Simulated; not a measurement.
Basis sets compared for trans-MoCpI(CO)2(phosphinine) (C12H10IMoO2P). Total charge 0; singlet. Geometry PBE-D4/def2-SVP. The program on 2 threads of AMD EPYC 7R13 on a shared host and a share (18 GiB) of an NVIDIA H100 80GB HBM3; times are rough, and most runs start from earlier orbitals.

```xyz
27

C     0.7513   -0.1004    2.2410
C    -0.6949   -0.1782    2.2466
C    -1.2023    1.0707    2.7298
C    -0.0804    1.9100    3.0117
C     1.1243    1.1969    2.7191
C    -1.6430    1.7404   -0.4552
C    -0.0476   -0.3219   -2.5929
C     0.0050   -1.4457   -3.4232
C     0.1078   -2.7696   -2.9598
C     0.1668   -3.0874   -1.5927
C     0.1320   -2.1440   -0.5575
C     1.4791    1.8660   -0.4753
I    -0.1743    4.2307    0.5178
Mo   -0.0575    1.3827    0.6779
O    -2.6146    1.8986   -1.0812
O     2.4267    2.1025   -1.1133
P     0.0091   -0.4352   -0.8611
H     1.4454   -0.9063    1.9729
H    -1.2998   -1.0541    1.9820
H    -2.2569    1.3382    2.8619
H    -0.1352    2.9456    3.3656
H     2.1446    1.5773    2.8436
H    -0.1267    0.6864   -3.0274
H    -0.0360   -1.2765   -4.5122
H     0.1435   -3.5869   -3.6948
H     0.2477   -4.1504   -1.3094
H     0.1858   -2.4895    0.4861
```

In the def2 sets I, Mo take a core potential; there is no spin–orbit coupling. Single mean-field runs in def2-TZVP are fitted with def2-universal-jkfit. The restricted singlet is unstable towards broken spin symmetry in Hartree–Fock (as tested in another run); at PBE-D4/def2-SVP, PBE0-D4/def2-SVP, PBE0-D4/def2-TZVP this wasn't settled. No other spin state of charge 0 was run. Another isomer (singlet) lies 0.08 eV lower at PBE0-D4/def2-TZVP; other spin states weren't run for this one.

Binding counts from free atoms (C triplet, I doublet, Mo septet, O triplet, P quartet, H doublet) in the same basis, without a counterpoise term.

```
           level  functions  energy (Eh)  HOMO (eV)  LUMO (eV)  binding per atom (eV)  wall time
 PBE-D4/def2-SVP        321   -1319.7514      -4.80      -2.60                   5.22      4.8 s
PBE0-D4/def2-SVP        321   -1319.7752      -5.74      -1.80                   5.05      7.5 s
```

Question: Estimate the rows for PBE-D4/def2-TZVP (with forces), PBE0-D4/def2-TZVP.

Answer: 
| level | functions | energy (Eh) | HOMO (eV) | LUMO (eV) | binding per atom (eV) | wall time |
| --- | --- | --- | --- | --- | --- | --- |
| PBE-D4/def2-TZVP (with forces) | 621 | -1320.5731 | -4.93 | -2.72 | 5.15 | 4.6 s |
| PBE0-D4/def2-TZVP | 621 | -1320.5917 | -5.82 | -1.88 | 4.99 | 3.9 s |
